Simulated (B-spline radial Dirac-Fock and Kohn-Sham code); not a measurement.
## Scattering functions of Cf⁵⁵⁺

System: the Cf⁵⁵⁺ ion in the configuration [Kr] 4d7.

Input of the calculation (task.json; shells as n, l, electrons):

```json
{"items": [{
  "Z": 98,
  "q": 55,
  "cfg": [[1, 0, 2], [2, 0, 2], [2, 1, 6], [3, 0, 2], [3, 1, 6], [3, 2, 10], [4, 0, 2], [4, 1, 6], [4, 2, 7]],
  "A": 251,
  "rrms": 5.8435,
  "do": ["scatter"],
  "s": [0.0, 0.05, 0.1, 0.15, 0.2, 0.25, 0.3, 0.35, 0.4, 0.45, 0.5, 0.6, 0.7, 0.8, 0.9, 1.0, 1.1, 1.2, 1.4, 1.6, 1.8, 2.0, 2.5, 3.0, 3.5, 4.0, 5.0, 6.0],
  "pz": [0, 0.1, 0.2, 0.3, 0.4, 0.5, 0.6, 0.8, 1.0, 1.2, 1.4, 1.6, 1.8, 2.0, 2.5, 3.0, 4.0, 5.0, 7.0, 10.0, 15.0, 20.0, 30.0, 40.0, 60.0, 100.0],
  "hv_scatter": [1000, 2000, 5000, 10000, 50000, 100000, 200000, 500000]
}]}
```

Launch: `python xray_run.py task.json out`

The computed values come from a radial B-spline solver: Dirac-Fock orbitals of the configuration average with a finite nucleus. f₀ is the Fourier transform of the spherical electron density, S the Waller-Hartree incoherent function, and s = sin θ/λ. The electron scattering factor follows from the Mott-Bethe formula f_e = 0.023934 Å⁻¹·(Z − f₀)/s².

```tsv
s (Å⁻¹)	f₀	S	f_e (Å)
0	43.000	0.000	–
0.05	42.968	0.027	526.857
0.1	42.871	0.110	131.945
0.15	42.711	0.245	58.813
0.2	42.489	0.433	33.215
0.25	42.205	0.671	21.366
0.3	41.863	0.956	14.929
0.35	41.465	1.285	11.046
0.4	41.013	1.655	8.525
0.45	40.510	2.062	6.795
0.5	39.961	2.501	5.556
0.6	38.735	3.463	3.940
0.7	37.368	4.508	2.962
0.8	35.893	5.604	2.323
0.9	34.343	6.726	1.881
1	32.752	7.851	1.562
1.1	31.151	8.963	1.322
1.2	29.567	10.051	1.137
1.4	26.545	12.131	0.873
1.6	23.826	14.075	0.693
1.8	21.481	15.889	0.565
2	19.519	17.581	0.470
2.5	15.996	21.276	0.314
3	13.647	24.204	0.224
3.5	11.728	26.509	0.169
4	9.992	28.402	0.132
5	7.245	31.440	0.087
6	5.668	33.768	0.061
```

f₀ starts at the number of electrons, 43, and has fallen to half at s ≈ 1.80 Å⁻¹. The sum of ⟨r²⟩ over the electrons is 1.752 bohr². For an ion f_e diverges as s goes to zero, because of the net charge.
